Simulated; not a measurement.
Nudged elastic band run: ClF2GeH3

Input:

```yaml
crystal:
  periodic: [false, false, false]
  atoms:
    - { symbol: Ge, position_ang: [0.359881, 0.002488, -0.240257] }
    - { symbol: F, position_ang: [-0.007352, 0.166949, 1.436273] }
    - { symbol: H, position_ang: [1.865101, -0.112626, -0.365411] }
    - { symbol: F, position_ang: [-0.1284, 1.494371, -0.919383] }
    - { symbol: H, position_ang: [-0.507205, -1.102026, -0.804234] }
    - { symbol: Cl, position_ang: [-3.214477, -0.336418, 1.880842] }
    - { symbol: H, position_ang: [-2.018248, 0.004762, 2.159971] }
basis:
  gaussian: { orbitals: def2-SVP }
hamiltonian:
  xc: hf
neb:
  order_check: false
  images: 9
  f_tol: 0.05
  max_iterations: 60
  final_atoms:
    - { symbol: Ge, position_ang: [-0.29764595, 0.29324699, -0.3481167] }
    - { symbol: F, position_ang: [-0.33176552, -1.14588155, 2.35362568] }
    - { symbol: H, position_ang: [0.93473465, 0.77833452, 0.38277166] }
    - { symbol: F, position_ang: [-0.36521317, 1.1471945, -1.83878413] }
    - { symbol: H, position_ang: [-0.4235612, -1.17803051, -0.67637125] }
    - { symbol: Cl, position_ang: [-2.06397341, 0.93442634, 0.73277663] }
    - { symbol: H, position_ang: [-1.1032754, -0.71179029, 2.54189912] }
  initial_path:
    images:
      - { positions_ang: [[0.359881, 0.002488, -0.240257], [-0.007352, 0.166949, 1.436273], [1.865101, -0.112626, -0.365411], [-0.1284, 1.494371, -0.919383], [-0.507205, -1.102026, -0.804234], [-3.214477, -0.336418, 1.880842], [-2.018248, 0.004762, 2.159971]] }
      - { positions_ang: [[0.29123943, 0.00052374, -0.18811672], [-0.01811616, 0.13423261, 1.55880301], [1.79146564, -0.09489399, -0.38017842], [-0.25056792, 1.46911051, -0.85063436], [-0.54681315, -1.13518704, -0.74682685], [-3.05223205, -0.26369115, 1.64919155], [-1.86567578, 0.00740531, 2.10556278]] }
      - { positions_ang: [[0.22259787, -0.00144053, -0.13597643], [-0.02888033, 0.10151622, 1.68133302], [1.71783029, -0.07716198, -0.39494583], [-0.37273585, 1.44385002, -0.78188571], [-0.58642131, -1.16834807, -0.68941971], [-2.88998711, -0.19096429, 1.41754111], [-1.71310357, 0.01004863, 2.05115456]] }
      - { positions_ang: [[0.1539563, -0.00340479, -0.08383615], [-0.03964449, 0.06879982, 1.80386302], [1.64419493, -0.05942996, -0.40971325], [-0.49490377, 1.41858954, -0.71313707], [-0.62602946, -1.20150911, -0.63201256], [-2.72774216, -0.11823744, 1.18589066], [-1.56053135, 0.01269194, 1.99674635]] }
      - { positions_ang: [[0.08531474, -0.00536905, -0.03169586], [-0.05040865, 0.03608343, 1.92639303], [1.57055957, -0.04169795, -0.42448067], [-0.6170717, 1.39332905, -0.64438843], [-0.66563762, -1.23467014, -0.57460542], [-2.56549721, -0.04551058, 0.95424022], [-1.40795913, 0.01533525, 1.94233813]] }
      - { positions_ang: [[0.01667317, -0.00733332, 0.02044442], [-0.06117281, 0.00336704, 2.04892304], [1.49692421, -0.02396594, -0.43924809], [-0.73923962, 1.36806856, -0.57563978], [-0.70524577, -1.26783118, -0.51719827], [-2.40325226, 0.02721627, 0.72258977], [-1.25538691, 0.01797856, 1.88792991]] }
      - { positions_ang: [[-0.04619065, 0.05278274, -0.0532678], [-0.11529136, -0.22648268, 2.10986357], [1.3844863, 0.13649415, -0.27484414], [-0.66443433, 1.32389375, -0.82826865], [-0.64890886, -1.24987104, -0.54903287], [-2.33539649, 0.20865829, 0.72462714], [-1.22496461, -0.12797521, 2.01872375]] }
      - { positions_ang: [[-0.10905448, 0.11289881, -0.12698003], [-0.1694099, -0.4563324, 2.1708041], [1.27204839, 0.29695424, -0.11044019], [-0.58962904, 1.27971894, -1.08089752], [-0.59257194, -1.23191091, -0.58086747], [-2.26754072, 0.3901003, 0.72666451], [-1.19454231, -0.27392898, 2.14951759]] }
      - { positions_ang: [[-0.1719183, 0.17301487, -0.20069225], [-0.22352844, -0.68618212, 2.23174462], [1.15961048, 0.45741434, 0.05396376], [-0.51482375, 1.23554413, -1.33352639], [-0.53623503, -1.21395078, -0.61270206], [-2.19968495, 0.57154231, 0.72870189], [-1.16412, -0.41988275, 2.28031143]] }
      - { positions_ang: [[-0.23478213, 0.23313093, -0.27440447], [-0.27764698, -0.91603183, 2.29268515], [1.04717256, 0.61787443, 0.21836771], [-0.44001846, 1.19136931, -1.58615526], [-0.47989811, -1.19599065, -0.64453666], [-2.13182918, 0.75298432, 0.73073926], [-1.1336977, -0.56583652, 2.41110527]] }
      - { positions_ang: [[-0.29764595, 0.29324699, -0.3481167], [-0.33176552, -1.14588155, 2.35362568], [0.93473465, 0.77833452, 0.38277166], [-0.36521317, 1.1471945, -1.83878413], [-0.4235612, -1.17803051, -0.67637125], [-2.06397341, 0.93442634, 0.73277663], [-1.1032754, -0.71179029, 2.54189912]] }
```

Launched with:

```bash
$ dft run input.yaml --threads 1 --pin off --max-ram 2048MiB --backend cpu --events-out ev --progress --plain --runs-dir out
```

Output, in part (warnings, iteration lines, the closing report on the highest movable image, with atoms numbered from 0):

```
NEB end point (image 0): max|allowed force component| = 2.382e-2 eV/Å (the criterion of neb.relax_end_points is 1.000e-2)
NEB end point (image 10): max|allowed force component| = 2.120e-3 eV/Å (the criterion of neb.relax_end_points is 1.000e-2)
NEB iter   1: max|band force component| = 5.394e0 eV/Å  barrier→ = 2.9819 eV  barrier← = 3.0554 eV  Δτ_max = 0.2000 Å  (371 SCF iters)
NEB iter   2: max|band force component| = 2.029e0 eV/Å  barrier→ = 1.9284 eV  barrier← = 2.0019 eV  Δτ_max = 0.1967 Å  (288 SCF iters)
NEB iter   3: max|band force component| = 1.538e0 eV/Å  barrier→ = 1.7338 eV  barrier← = 1.8073 eV  Δτ_max = 0.1945 Å  (294 SCF iters)
NEB iter   4: max|band force component| = 9.418e-1 eV/Å  barrier→ = 1.7300 eV  barrier← = 1.8035 eV  Δτ_max = 0.1187 Å  (294 SCF iters)
NEB iter   5: max|band force component| = 6.018e-1 eV/Å  barrier→ = 1.7297 eV  barrier← = 1.8032 eV  Δτ_max = 0.0506 Å  (296 SCF iters)
NEB iter   6: max|band force component| = 3.740e-1 eV/Å  barrier→ = 1.7109 eV  barrier← = 1.7844 eV  CI = image 5  Δτ_max = 0.0457 Å  (310 SCF iters)
NEB iter   7: max|band force component| = 2.111e-1 eV/Å  barrier→ = 1.7401 eV  barrier← = 1.8136 eV  CI = image 5  Δτ_max = 0.0344 Å  (311 SCF iters)
NEB iter   8: max|band force component| = 1.099e-1 eV/Å  barrier→ = 1.7376 eV  barrier← = 1.8111 eV  CI = image 5  Δτ_max = 0.0133 Å  (304 SCF iters)
NEB iter   9: max|band force component| = 5.320e-2 eV/Å  barrier→ = 1.7366 eV  barrier← = 1.8101 eV  CI = image 5  Δτ_max = 0.0177 Å  (292 SCF iters)
NEB iter  10: max|band force component| = 3.139e-2 eV/Å  barrier→ = 1.7364 eV  barrier← = 1.8099 eV  CI = image 5  Δτ_max = 0.0000 Å  (567 SCF iters)
Total energy: -74421.22256179 eV, -2734.9294846293 hartree
Atom 0 at    -0.106699    -0.016069    -0.096113 Å, force     0.022356    -0.011476     0.014372 eV/Å
Atom 1 at    -0.092265    -0.312887     1.849965 Å, force    -0.027578     0.016799    -0.017460 eV/Å
Atom 2 at     1.374103     0.286093     0.008029 Å, force    -0.009187    -0.006239    -0.004325 eV/Å
Atom 3 at    -0.637015     1.300290    -1.051875 Å, force     0.002186     0.007694     0.000500 eV/Å
Atom 4 at    -0.574016    -1.348689    -0.617025 Å, force     0.000188     0.001090    -0.005664 eV/Å
Atom 5 at    -2.446350     0.318263     1.122768 Å, force    -0.004237    -0.008081     0.008876 eV/Å
Atom 6 at    -1.168458    -0.109501     1.932052 Å, force     0.016272     0.000213     0.003702 eV/Å
Dipole moment:     0.607141    -0.438984    -0.055083 e Å
```

It converged. A vibrational analysis at the climbing image gives one clearly imaginary mode, 950i cm⁻¹: a first-order saddle point. The orbitals stay closed-shell, which can raise the energy where a bond breaks towards radicals; this wasn't checked here.

Final band (atoms are numbered from 1 in the order of the input):

```json
{"image": "0", "path coordinate (Å)": "0.00", "energy (eV)": "0.00", "Ge1–F2 (Å)": "1.72", "Cl6–H7 (Å)": "1.27", "Ge1–Cl6 (Å)": "4.17"}
{"image": "1", "path coordinate (Å)": "0.48", "energy (eV)": "0.00", "Ge1–F2 (Å)": "1.73", "Cl6–H7 (Å)": "1.28", "Ge1–Cl6 (Å)": "3.99"}
{"image": "2", "path coordinate (Å)": "0.97", "energy (eV)": "0.04", "Ge1–F2 (Å)": "1.73", "Cl6–H7 (Å)": "1.28", "Ge1–Cl6 (Å)": "3.71"}
{"image": "3", "path coordinate (Å)": "1.45", "energy (eV)": "0.27", "Ge1–F2 (Å)": "1.74", "Cl6–H7 (Å)": "1.28", "Ge1–Cl6 (Å)": "3.32"}
{"image": "4", "path coordinate (Å)": "1.94", "energy (eV)": "0.90", "Ge1–F2 (Å)": "1.79", "Cl6–H7 (Å)": "1.32", "Ge1–Cl6 (Å)": "2.94"}
{"image": "5", "path coordinate (Å)": "2.42", "energy (eV)": "1.74", "Ge1–F2 (Å)": "1.97", "Cl6–H7 (Å)": "1.57", "Ge1–Cl6 (Å)": "2.66"}
{"image": "6", "path coordinate (Å)": "2.87", "energy (eV)": "1.19", "Ge1–F2 (Å)": "2.21", "Cl6–H7 (Å)": "1.84", "Ge1–Cl6 (Å)": "2.39"}
{"image": "7", "path coordinate (Å)": "3.33", "energy (eV)": "0.52", "Ge1–F2 (Å)": "2.52", "Cl6–H7 (Å)": "2.03", "Ge1–Cl6 (Å)": "2.24"}
{"image": "8", "path coordinate (Å)": "3.78", "energy (eV)": "0.10", "Ge1–F2 (Å)": "2.82", "Cl6–H7 (Å)": "2.22", "Ge1–Cl6 (Å)": "2.19"}
{"image": "9", "path coordinate (Å)": "4.24", "energy (eV)": "-0.05", "Ge1–F2 (Å)": "3.05", "Cl6–H7 (Å)": "2.46", "Ge1–Cl6 (Å)": "2.17"}
{"image": "10", "path coordinate (Å)": "4.69", "energy (eV)": "-0.07", "Ge1–F2 (Å)": "3.06", "Cl6–H7 (Å)": "2.63", "Ge1–Cl6 (Å)": "2.17"}
```

The run took 3.1 min on 1 thread of Arm Neoverse V1 (shared host), peak memory 0.19 GiB.
